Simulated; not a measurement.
Problem. The plutonium ion Pu59+, configuration [Ar] 3d10 4s2 4p5 (the NIST ground configuration). Method: non-relativistic Kohn-Sham, LDA (Slater exchange, Perdew-Wang correlation), spin-unpolarised, spherical densities, point nucleus; relativity is left out, which matters for an element this heavy; computed with a radial shooting solver on a logarithmic mesh with Libxc functionals. Some entries of the table are withheld. Estimate them.

| orbital | occ. | eigenvalue (hartree) | <1/r> (bohr^-1) | <r> (bohr) |
|---|---|---|---|---|
| 1s | 2 | -3983.433 | 93.40 | 0.01609 |
| 2s | 2 | -796.3148 | 22.21 | 0.06718 |
| 2p | 6 | -775.5027 | 22.25 | 0.05662 |
| 3s | 2 | (1) | 8.946 | 0.1639 |
| 3p | 6 | -278.3812 | (2) | 0.1551 |
| 3d | 10 | -260.4879 | 8.835 | 0.1339 |
| 4s | 2 | -143.9995 | 4.610 | 0.3149 |
| 4p | 5 | -139.5306 | 4.567 | 0.3094 |

Solution. 
(1) 3s eigenvalue (hartree): -288.1769
(2) 3p <1/r> (bohr^-1): 8.908

The run behind this took 0.07 s of wall time on one thread (processor not recorded).
